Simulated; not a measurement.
Excited configurations of Hs II: one electron is placed in a higher orbital outside [Rn] 5f14 6d5 7s1. The ground configuration is [Rn] 5f14 6d5 7s2. Method: scalar-relativistic Kohn-Sham, PBE, spin-polarised, spherical densities, finite nucleus; open shells are filled with parallel spins first (spin-orbit coupling, left out, can overturn this in heavy ions); Fermi nuclear charge, rms radius 5.97 fm (estimated from 0.836 A^(1/3) + 0.57 fm); computed with a radial shooting solver on a logarithmic mesh with Libxc functionals. Excitation = E - E(ground); binding = E(ion) - E, where the ion is the core of charge +2; n* = 2/sqrt(2 binding) in atomic units, and the quantum defect is n - n*.

| outer orbital | excitation (eV) | binding (eV) | n* | quantum defect | eigenvalue (eV) | <r> (bohr) |
|---|---|---|---|---|---|---|
| 6f | 13.968 | 3.835 | 3.767 | 2.233 | -2.619 | 7.705 |
| 7p | 6.159 | 11.644 | 2.162 | 4.838 | -8.736 | 3.575 |
| 7d | 12.160 | 5.643 | 3.105 | 3.895 | -4.121 | 6.221 |
| 7f | 15.111 | 2.692 | 4.497 | 2.503 | -2.004 | 12.99 |

The Delta-SCF ionisation energy is 17.803 eV (NIST Atomic Spectra Database: 18.2 eV, semi-empirical). Self-interaction in the functional shifts the binding energies and quantum defects, so they are the method's values and not measured ones. Open shells are spherical and high-spin; term and fine-structure splittings are not resolved. Spin-orbit splitting is averaged out at the scalar-relativistic level.

Timing: 6 timed runs behind this needed 0.45 to 0.58 s of wall time each (median 0.48 s), on one thread (processor not recorded).
